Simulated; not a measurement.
Ionisation ladder of titanium, from Ti to Ti7+. Each ion is in the ground configuration listed by NIST, and IE = E(next ion) - E(this ion). Method: Dirac Kohn-Sham, BLYP, spin-unpolarised, spherical densities, point nucleus; open shells fill j = l - 1/2 first; computed with a radial shooting solver on a logarithmic mesh with Libxc functionals.

[
 {"species": "Ti", "configuration": "[Ar] 3d2 4s2", "IE, Delta-SCF (eV)": "7.284", "-e(HOMO) (eV)": "4.151", "HOMO": "3d3/2", "IE, NIST (eV)": "6.828", "kind": "exp.", "error (eV)": "+0.456"},
 {"species": "Ti+", "configuration": "[Ar] 3d2 4s1", "IE, Delta-SCF (eV)": "13.714", "-e(HOMO) (eV)": "10.380", "HOMO": "4s1/2", "IE, NIST (eV)": "13.576", "kind": "exp.", "error (eV)": "+0.138"},
 {"species": "Ti2+", "configuration": "[Ar] 3d2", "IE, Delta-SCF (eV)": "26.967", "-e(HOMO) (eV)": "19.709", "HOMO": "3d3/2", "IE, NIST (eV)": "27.492", "kind": "exp.", "error (eV)": "-0.525"},
 {"species": "Ti3+", "configuration": "[Ar] 3d1", "IE, Delta-SCF (eV)": "43.303", "-e(HOMO) (eV)": "34.706", "HOMO": "3d3/2", "IE, NIST (eV)": "43.267", "kind": "exp.", "error (eV)": "+0.035"},
 {"species": "Ti4+", "configuration": "[Ar]", "IE, Delta-SCF (eV)": "99.340", "-e(HOMO) (eV)": "88.996", "HOMO": "3p3/2", "IE, NIST (eV)": "99.30", "kind": "exp.", "error (eV)": "+0.041"},
 {"species": "Ti5+", "configuration": "[Ne] 3s2 3p5", "IE, Delta-SCF (eV)": "120.71", "-e(HOMO) (eV)": "109.86", "HOMO": "3p3/2", "IE, NIST (eV)": "119.53", "kind": "semi-emp.", "error (eV)": "+1.2"},
 {"species": "Ti6+", "configuration": "[Ne] 3s2 3p4", "IE, Delta-SCF (eV)": "143.05", "-e(HOMO) (eV)": "131.73", "HOMO": "3p3/2", "IE, NIST (eV)": "140.7", "kind": "semi-emp.", "error (eV)": "+2.4"},
 {"species": "Ti7+", "configuration": "[Ne] 3s2 3p3", "IE, Delta-SCF (eV)": "166.27", "-e(HOMO) (eV)": "154.52", "HOMO": "3p3/2", "IE, NIST (eV)": "170.5", "kind": "semi-emp.", "error (eV)": "-4.2"}
]

Reference values: NIST Atomic Spectra Database (exp. = measured, semi-emp. = semi-empirical, theory = theoretical value adopted there). The ionisation energy per charge of the ion left behind rises most, in proportion, at Ti4+ ([Ar]), from 10.826 to 19.868 eV. Against the entries that are not theoretical the mean signed error is +0.8 % and the largest +6.7 %. Spin polarisation and multiplet splitting are left out, so open shells lie too high by an amount that depends on their filling.

Beside tabulated values, note that spin-unpolarised runs miss the spin-polarisation part of the exchange energy of open shells.

Time and hardware: 9 timed runs behind this needed 0.05 to 2.7 s of wall time each (median 0.07 s), on one thread (processor not recorded).
